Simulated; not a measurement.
`SB1N=CO1`, one more setting.

```yaml
crystal:
  periodic: [false, false, false]
  atoms:
    - {symbol: S, position_ang: [-1.732007, 1.160857, 0.279812]}
    - {symbol: B, position_ang: [-0.314098, 0.083799, 0.182980]}
    - {symbol: N, position_ang: [0.391846, -0.399230, -0.990623]}
    - {symbol: C, position_ang: [1.193483, -0.776231, -0.026800]}
    - {symbol: O, position_ang: [0.520365, -0.442489, 1.295957]}
    - {symbol: H, position_ang: [-2.033436, 1.313280, -0.902470]}
    - {symbol: H, position_ang: [1.997025, -1.336934, 0.088494]}
basis:
  gaussian: {orbitals: pcseg-2}
magnetization: {spin_polarized: true, initial_magnetization: 2}
hamiltonian: {xc: {name: LC-wPBE}}
output: {forces: true}
```

```sh
$ dft run in.yaml --threads 2 --pin off --events-out ev --progress --plain --max-ram 4352MiB
```

Output, abridged:

```
Functional definition: LC-wPBE
998 factors; their error is unknown
275 factors; integrals over basis functions are off by at most 3.6e-5 eV
mean field evaluation 1: about -16098.5230 eV, gradient 4.6e1 eV
mean field evaluation 2: about -16085.7465 eV, gradient 7.3e1 eV
mean field evaluation 4: about -16108.9896 eV, gradient 5.7e0 eV
mean field evaluation 8: about -16109.5111 eV, gradient 2.7e0 eV
mean field evaluation 16: about -16109.8763 eV, gradient 1.7e-4 eV
mean field -16109.87631919 eV, -592.0270350638 hartree, gradient 1.6e-5 eV, S^2 2.013315; 2 other end points of the search recorded, 0 dependent functions left out
reference -16109.87631920 eV, -592.0270350641 hartree; 23, 21 occupied and 159, 161 virtual orbitals, 998 factors
Total energy: -16109.87631920 eV, -592.0270350641 hartree
Atom 0 at    -1.732007     1.160857     0.279812 Å, force     0.617897    -0.268006     4.598290 eV/Å
Atom 1 at    -0.314098     0.083799     0.182980 Å, force    -1.117475     0.842753     0.762347 eV/Å
Atom 2 at     0.391846    -0.399230    -0.990623 Å, force    -4.036993     1.568921    -2.137432 eV/Å
Atom 3 at     1.193483    -0.776231    -0.026800 Å, force     2.405848    -0.032673     6.114574 eV/Å
Atom 4 at     0.520365    -0.442489     1.295957 Å, force    -0.835141     0.379430    -5.619998 eV/Å
Atom 5 at    -2.033436     1.313280    -0.902470 Å, force    -0.530868     0.157292    -3.895804 eV/Å
Atom 6 at     1.997025    -1.336934     0.088494 Å, force     3.496732    -2.647716     0.178022 eV/Å
Dipole moment:     0.021930    -0.011215    -0.127689 e Å
```

Hardware: 2 threads of an Arm Neoverse V1 on a shared host. Wall time 14 s, peak host memory 0.49 GiB.
